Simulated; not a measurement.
Bh+, configuration [Rn] 5f14 6d4 7s2.

Method: scalar-relativistic Kohn-Sham, LDA (Slater exchange, Perdew-Wang correlation), spin-polarised, spherical densities, point nucleus; open shells are filled with parallel spins first (spin-orbit coupling, left out, can overturn this in heavy ions); computed with a radial shooting solver on a logarithmic mesh with Libxc functionals.

Energy parts (hartree):
part                        energy
total                  -41548.9186
kinetic                 53603.5689
electron-nucleus      -109516.2357
Hartree                 14970.3044
exchange-correlation     -606.5563

Orbitals (lengths in bohr, moments of r in powers of bohr; r(90%) holds 90 % of the orbital's charge):
orbital	occ.	eigenvalue (hartree)	<r^4>	<r^2>	<r>	r(90%)
1s up	1	-6272.329	8.180e-08	0.0001634	0.01063	0.0201
1s down	1	-6272.329	8.180e-08	0.0001634	0.01063	0.0201
2s up	1	-1249.128	0.00001029	0.002394	0.04465	0.0705
2s down	1	-1249.125	0.00001029	0.002394	0.04465	0.0705
2p up	3	-963.2076	0.00001162	0.002398	0.04413	0.0725
2p down	3	-963.2044	0.00001162	0.002398	0.04413	0.0725
3s up	1	-330.3280	0.0003650	0.01551	0.1162	0.171
3s down	1	-330.3264	0.0003650	0.01551	0.1162	0.171
3p up	3	-253.6340	0.0005126	0.01809	0.1247	0.187
3p down	3	-253.6324	0.0005126	0.01809	0.1247	0.187
3d up	5	-203.4705	0.0004078	0.01534	0.1146	0.177
3d down	5	-203.4681	0.0004078	0.01534	0.1146	0.177
4s up	1	-91.88649	0.006911	0.06964	0.2484	0.355
4s down	1	-91.88353	0.006911	0.06964	0.2484	0.355
4p up	3	-67.07312	0.01080	0.08644	0.2760	0.398
4p down	3	-67.07024	0.01080	0.08644	0.2759	0.398
4d up	5	-47.97396	0.01315	0.09319	0.2848	0.419
4d down	5	-47.97065	0.01315	0.09318	0.2848	0.419
4f up	7	-29.54664	0.01241	0.08554	0.2721	0.415
4f down	7	-29.54354	0.01241	0.08553	0.2721	0.415
5s up	1	-22.83349	0.1042	0.2739	0.4949	0.696
5s down	1	-22.82708	0.1042	0.2739	0.4949	0.696
5p up	3	-14.68687	0.1874	0.3641	0.5695	0.807
5p down	3	-14.68080	0.1873	0.3641	0.5695	0.807
5d up	5	-7.89728	0.3388	0.4781	0.6493	0.939
5d down	5	-7.89035	0.3376	0.4775	0.6490	0.938
6s up	1	-3.98822	2.145	1.229	1.050	1.48
6s down	1	-3.95527	2.103	1.218	1.045	1.48
6p up	3	-1.98562	5.832	1.986	1.330	1.91
6p down	3	-1.92635	5.692	1.960	1.321	1.90
5f up	7	-1.68676	1.222	0.8193	0.8326	1.28
5f down	7	-1.66960	1.175	0.8075	0.8275	1.27
7s up	1	-0.58673	90.56	7.823	2.643	3.80
7s down	1	-0.52520	105.5	8.369	2.729	3.96
6d up	4	-0.51563	39.33	4.783	2.031	3.09
6d down	0	-0.44075	46.15	5.062	2.078	3.21

The highest occupied level is 6d up at -14.031 eV. Spin moment in Bohr magnetons: 4. For comparison, the ionisation energy in NIST's Atomic Spectra Database is 17.5 eV (semi-empirical). In exact Kohn-Sham theory the highest level is minus the ionisation energy, but local and semilocal functionals leave it too shallow, through self-interaction and a potential that decays too fast; potentials with the right tail come closer. The density falls to 0.001 e/bohr^3 at r = 4.36 bohr. Summed over all electrons, <r^2> = 71.60 bohr^2, which gives a Langevin (diamagnetic) susceptibility term of -56.7 x 10^-6 cm^3/mol.

Cost: the calculation behind this took 0.51 s (wall time) on one thread (processor not recorded).
